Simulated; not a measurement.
Values are calculated unless marked as measured or tabulated.
Task: Coulomb parameter of the 4f shell of the holmium ion Ho3+ in the model configuration [Xe] 4f8.5 6p1.5, as a second difference U = [E(n + 1) + E(n - 1) - 2 E(n)] / (1)^2 with all orbitals relaxed. "Bare": the charge of the atom changes with n. "Screened": the 6p shell takes up the change at fixed total charge, which measures U(4f,4f) + U(6p,6p) - 2 U(4f,6p). Level of theory: scalar-relativistic Kohn-Sham, BLYP, spin-unpolarised, spherical densities, finite nucleus; Fermi nuclear charge, rms radius 5.2022 fm (a radial shooting solver on a logarithmic mesh with Libxc functionals). Estimate both.

Result: U(bare) = 21.321 eV, U(screened by 6p) = 10.778 eV, against the Slater integral F0(4f,4f) = 34.449 eV with frozen orbitals.

Cost: 5 timed runs behind this took 0.12 to 0.13 s of wall time each (median 0.13 s), on one thread (processor not recorded).
